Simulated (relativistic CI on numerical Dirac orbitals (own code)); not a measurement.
## Slater and spin-orbit integrals, Lv¹¹²⁺

These numbers are calculated, not measured: Dirac-Coulomb-Breit CI, KLI orbitals optimised for each configuration, QED by a radiative potential, unscaled Slater integrals (own radial code, finite nucleus).

Slater integrals F^k, G^k are unscaled and averaged over j, outside the closed core 1s2; ζ comes from projecting the Hamiltonian with its Breit term on Σ l·s of the shell.

- 2s 2p: G^1(2s,2p) = 2.8086e+06, ζ(2p) = 7.644e+07 cm⁻¹; <r>(2s) = 0.03635, <r^2>(2s) = 0.001638, <r>(2p) = 0.03637, <r^2>(2p) = 0.001685 (bohr units).
- 2p2: F^2(2p,2p) = 2.3937e+06, ζ(2p) = 7.6482e+07 cm⁻¹; <r>(2p) = 0.03639, <r^2>(2p) = 0.001687 (bohr units).
- 2p 3s: ζ(2p) = 7.7032e+07, G^1(2p,3s) = 317300 cm⁻¹; <r>(2p) = 0.03631, <r^2>(2p) = 0.001681, <r>(3s) = 0.09047, <r^2>(3s) = 0.009531 (bohr units).

Averages of the first 10 configurations, taken without configuration mixing, which lowers the lowest level and can move excited configurations by several eV; other configurations of the list can lie among them:

```json
{"Configuration": "2s2", "Parity": "even", "States": "1", "Average energy above the lowest level (eV)": "24.5"}
{"Configuration": "2s 2p", "Parity": "odd", "States": "12", "Average energy above the lowest level (eV)": "9710.6"}
{"Configuration": "2p2", "Parity": "even", "States": "15", "Average energy above the lowest level (eV)": "19522.7"}
{"Configuration": "2p 3s", "Parity": "odd", "States": "12", "Average energy above the lowest level (eV)": "45060.5"}
{"Configuration": "2s 3s", "Parity": "even", "States": "4", "Average energy above the lowest level (eV)": "35278.3"}
{"Configuration": "2p 3p", "Parity": "even", "States": "36", "Average energy above the lowest level (eV)": "47937.8"}
{"Configuration": "2s 3p", "Parity": "odd", "States": "12", "Average energy above the lowest level (eV)": "38173.1"}
{"Configuration": "2s 3d", "Parity": "even", "States": "20", "Average energy above the lowest level (eV)": "40121.7"}
{"Configuration": "2s 4s", "Parity": "even", "States": "4", "Average energy above the lowest level (eV)": "46870.7"}
{"Configuration": "2s 4p", "Parity": "odd", "States": "12", "Average energy above the lowest level (eV)": "48055.5"}
```

Timing: the calculation behind this took 0.51 s of wall time on one thread (processor not recorded).
